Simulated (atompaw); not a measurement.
**Cutoff test, nickel (Ni), PAW (atompaw)**

```
Element                 : Ni (Z = 28)
Generator               : atompaw 4.2.0.5
Type                    : PAW
Functional              : PBEsol
Relativity              : scalar-relativistic
Frozen core             : [Ne]
Valence charge          : 18
Reference configuration : 3s2 3p6 3d8 4s2 4p0
Partial waves           : 3s (bound): rc 1.05 bohr; 4s (bound): rc 1.30 bohr; 3p (bound): rc 1.20 bohr; 4p (bound, empty): rc 1.30 bohr; 3d (bound): rc 1.30 bohr; 3d channel at 8.59 Ry: rc 1.30 bohr
Local potential         : troulliermartins scheme with l = 3 at 0 Ry, radius 0.85 bohr
Core correction         : smooth core density matched at 0.80 bohr
Augmentation charge     : besselshape compensation charge, radius 1.20 bohr; PAW radius 1.30 bohr; waves and projectors: custom polynom gramschmidtortho
```

The pseudo-atom Hamiltonian at the reference potential is diagonalised in spherical Bessel functions j_l(qr) that vanish at 20 bohr, with q² up to the cutoff. All-electron valence levels (Ry): 3s -8.1420, 4s -0.4162, 3p -5.2371, 4p -0.0876, 3d -0.6542.

How do the lowest levels (Ry) of each channel move with the cutoff, and are there ghosts?

```
cutoff (Ry)     s #1     s #2    s #3     p #1     p #2    p #3     d #1    d #2    f #1  Σ f·Δε (mRy)
          8  -5.8083  -0.2728  0.0185  -0.7913   0.0120  0.0957   0.0638  0.1486  0.1132       37372.6
         12  -6.9686  -0.3498  0.0118  -1.3800  -0.0053  0.0787   0.0637  0.1481  0.1132       31365.1
         21  -7.9507  -0.4095  0.0071  -3.6346  -0.0613  0.0548   0.0633  0.1453  0.1132       15751.0
         30  -8.1116  -0.4157  0.0067  -4.9512  -0.0845  0.0499  -0.0650  0.0679  0.1132        6491.5
         40  -8.1404  -0.4160  0.0066  -5.2009  -0.0874  0.0494  -0.5907  0.0651  0.1132         729.1
         50  -8.1415  -0.4161  0.0066  -5.2333  -0.0875  0.0493  -0.6485  0.0650  0.1132          69.9
         70  -8.1418  -0.4162  0.0066  -5.2349  -0.0876  0.0493  -0.6513  0.0650  0.1132          37.3
         90  -8.1420  -0.4162  0.0066  -5.2366  -0.0876  0.0493  -0.6535  0.0650  0.1132           9.0
        110  -8.1420  -0.4162  0.0066  -5.2370  -0.0876  0.0493  -0.6540  0.0650  0.1132           2.2
        160  -8.1420  -0.4162  0.0066  -5.2371  -0.0876  0.0493  -0.6542  0.0650  0.1132           0.4
        200  -8.1420  -0.4162  0.0066  -5.2371  -0.0876  0.0493  -0.6542  0.0650  0.1132           0.3
        400  -8.1420  -0.4162  0.0066  -5.2371  -0.0876  0.0493  -0.6542  0.0650  0.1132           0.0
```

Result: no extra level below or beside the all-electron valence levels (s, p, d, f tested); 10 mRy is reached at 90 Ry and 1 mRy at 160 Ry.

Run time: the atompaw run behind this took 8.5 s (wall time) on one thread (processor not recorded).
